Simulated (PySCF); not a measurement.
Start geometry of `CCO[BH2-][NH3+]` from GFN2-xTB (Å):
```
atom  x, y, z in Å
C1    -2.4092   -0.0600   -0.2523
C2    -0.9797    0.2266    0.1157
O3    -0.1379   -0.4366   -0.7741
B4     1.1778   -0.8759   -0.3429
N5     2.2130    0.5444   -0.5210
H6    -3.0989    0.5167    0.4059
H7    -2.6307   -1.0998   -0.1801
H8    -2.5958    0.2836   -1.2866
H9    -0.7957   -0.0904    1.1731
H10   -0.7892    1.3182    0.0856
H11    1.6138   -1.6340   -1.1090
H12    1.2803   -1.1311    0.8283
H13    3.1406    0.3024   -0.3019
H14    2.1138    0.8520   -1.4669
H15    1.8824    1.2666    0.1133
```

What comes out of this run: PySCF, PBE0-D3(BJ)/def2-SVP geometry optimisation, gas phase?

```
atom  x, y, z in Å
C1    -2.3951   -0.0608   -0.1931
C2    -0.9554    0.0633    0.2556
O3    -0.1169   -0.5649   -0.6601
B4     1.2450   -0.7932   -0.3148
N5     2.0677    0.6231   -0.7144
H6    -3.0779    0.4405    0.5100
H7    -2.6792   -1.1219   -0.2624
H8    -2.5277    0.3872   -1.1898
H9    -0.8304   -0.3748    1.2665
H10   -0.7073    1.1460    0.3651
H11    1.7831   -1.6211   -1.0439
H12    1.4845   -0.9328    0.8876
H13    3.0724    0.5202   -0.5700
H14    1.8979    0.8297   -1.6997
H15    1.7438    1.4208   -0.1660
```

The energy falls by 0.194 eV over 8 energy and gradient evaluations, the largest force component goes from 0.0410 to 3.4e-04 Eh/bohr, and the atoms move by 0.200 Å rms after alignment. The bond that changes most is B4–N5 (ends: four-coordinate boron; nitrogen bonded to B and 3 H), which shortens by 0.081 Å. Bonds longer at the end by more than 0.005 Å: 7 of 14; shorter: 5. Among the angles that change most is H13–N5–H14, from 112.3° to 108.7°. Among the dihedrals that turn most is C1–C2–O3–B4, from -151° to -168°. Rotational constants go from 13450, 2244, 2108 to 13059, 2294, 2171 MHz. The orientation of the end geometry is arbitrary; only internal coordinates are fixed.

The run used 120 basis functions and 52 SCF cycles in all. The run took 37 s on Arm Neoverse V2, one thread, no GPU, shared host with 96 logical CPUs at a one-minute load of 36, and the process peaked at 0.51 GiB of memory.

Whether it is a minimum is left open (no frequencies). One conformer, not necessarily the lowest.
